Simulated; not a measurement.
`CC#[N+][B-](F)(F)F`. Charge 0, multiplicity 1.

```xyz
10

C    -1.650   -1.324   -0.022
C    -0.526   -0.422   -0.006
N     0.363    0.292    0.006
B     1.739    1.396    0.023
F     1.165    2.558    0.406
F     2.159    1.344   -1.261
F     2.556    0.817    0.931
H    -2.557   -0.783    0.250
H    -1.767   -1.746   -1.022
H    -1.482   -2.131    0.693
```

List the harmonic frequencies (cm⁻¹, unscaled) at PBE0-D4/def2-TZVP. (Estimate.)

The program gave: 13i, 67, 67, 211, 290, 290, 422, 423, 508, 508, 606, 849, 984, 1050, 1050, 1304, 1304, 1399, 1454, 1454, 2469, 3074, 3160, 3160.

Wall time of a run on this molecule: PBE0-D4/def2-TZVP vibrational analysis, 2.9 min. It ran on 4 threads of Arm Neoverse V2. Shared host; development build.
